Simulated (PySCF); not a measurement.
Species: ZrCl4(en), C2H8Cl4N2Zr (singlet state).
Structure used (PBE0-D3(BJ)/def2-SVP), in Å, numbered top down from 1:
```
atom  x, y, z in Å
Zr1   -1.2855   -1.2843    0.0106
Cl2   -0.9085   -0.8993    2.3796
Cl3   -0.9143   -0.9204   -2.3612
N4     1.0820   -0.8900    0.0061
C5     1.4425    0.4866   -0.3495
C6     0.4907    1.4463    0.3379
N7    -0.8890    1.0828    0.0011
H8     1.3845   -1.1155    0.9560
H9     1.5255   -1.5595   -0.6234
H10    2.4846    0.7290   -0.0827
H11    1.3445    0.5797   -1.4415
H12    0.5955    1.3610    1.4300
H13    0.7311    2.4850    0.0566
H14   -1.1297    1.3815   -0.9460
H15   -1.5531    1.5213    0.6398
Cl16  -3.6061   -0.7958    0.0163
Cl17  -0.8232   -3.6091    0.0305
```

Level of theory: PBE0-D3(BJ)/def2-SVP geometry optimisation, gas phase, def2 core potentials past Kr (PySCF).

(1) Which atoms are bound to Zr1, and at what distances?

(2) List the angles at Zr1.

(3) Describe the arrangement about Zr1 in numbers.

(4) What are the other bond lengths?

(5) Give some angles away from the centre.

(6) What are the rotational constants (commonest isotopes, rigid rotor)?

Answers

(1) 6 atoms: Cl17 2.370 Å, Cl16 2.371 Å, N7 2.400 Å, N4 2.400 Å, Cl3 2.428 Å, Cl2 2.429 Å. The nearest atom not counted as bound is H14, at 2.84 Å (others tie with it).

(2) 
```
        angle  degrees  distance of the outer atoms (Å)
  N7–Zr1–Cl17    159.2                             4.69
  N4–Zr1–Cl16    158.7                             4.69
  Cl2–Zr1–Cl3    154.8                             4.74
Cl16–Zr1–Cl17    113.1                             3.96
 Cl3–Zr1–Cl17     97.2                             3.60
 Cl3–Zr1–Cl16     97.0                             3.59
 Cl2–Zr1–Cl17     96.7                             3.59
 Cl2–Zr1–Cl16     96.7                             3.59
  N4–Zr1–Cl17     88.2                             3.32
  N7–Zr1–Cl16     87.6                             3.30
   Cl3–Zr1–N7     79.8                             3.10
   Cl3–Zr1–N4     79.8                             3.10
   Cl2–Zr1–N4     79.8                             3.10
   Cl2–Zr1–N7     79.7                             3.10
    N4–Zr1–N7     71.0                             2.79
```

(3) The three widest angles are 159.2°, 158.7° and 154.8°, the others run from 71.0° to 113.1°. The Zr–Cl distances aren't all alike: 2.370 to 2.429 Å.

(4) N4–C5, C6–N7 1.466 Å; C5–C6 1.516 Å. (A selection.)

(5) Zr1–N4–C5 113.4°, N4–C5–C6 109.3°.

(6) A = 663.8, B = 573.1, C = 544.8 MHz: an asymmetric top.

Point group: C2 (tolerance 0.08 Å). Charge 0, singlet. Whether it is a minimum is left open (no frequencies).

Run time: the PBE0-D3(BJ)/def2-SVP geometry optimisation behind this (17 atoms in its input) took 5.7 min of wall time on one thread of Arm Neoverse V1, with a peak memory of 1.2 GiB. The host was shared, so the time is rough.
